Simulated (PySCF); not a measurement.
## Ds⁷⁰⁺: ionisation energy

Ds⁷⁰⁺ [Kr] 4d4 (5D) → Ds⁷¹⁺ [Kr] 4d3 (4F), as a difference of total energies. All numbers are calculated (PySCF 2.14, the non-relativistic Hamiltonian (point nucleus), in an even-tempered Gaussian basis (17 s from 13 bohr⁻², ratio 2.5; 11 p from 17 bohr⁻², ratio 2.5; 8 d from 17 bohr⁻², ratio 2.5; 4 f from 70 bohr⁻², ratio 2.7; 3 g from 100 bohr⁻², ratio 2.7)). Correlated levels: outer shells: [Ar] 3d10 frozen; virtual orbitals above 40 to 60 times the deepest correlated orbital energy dropped. The calculations carry no spin-orbit coupling.

```csv
method,ionisation energy (eV)
UHF,5166.7
LDA,5168.2
PBE,5167.8
PBE0,5168.0
r2SCAN,5167.2
MN15,5173.1
TPSSh,5167.3
MP2 (outer shells),5166.1
SCS-MP2 (outer shells),5165.8
```

Spin-orbit coupling is strong in these open shells (close to jj coupling). The scalar numbers leave it out and a first-order estimate fails, so it can dominate the gap to the real levels.

All relativistic terms are absent from these numbers, so their closeness to the reference says little about the methods.

For comparison: 5300 ± 60 eV (theoretical estimate listed by NIST; NIST Atomic Spectra Database, ionization energies).
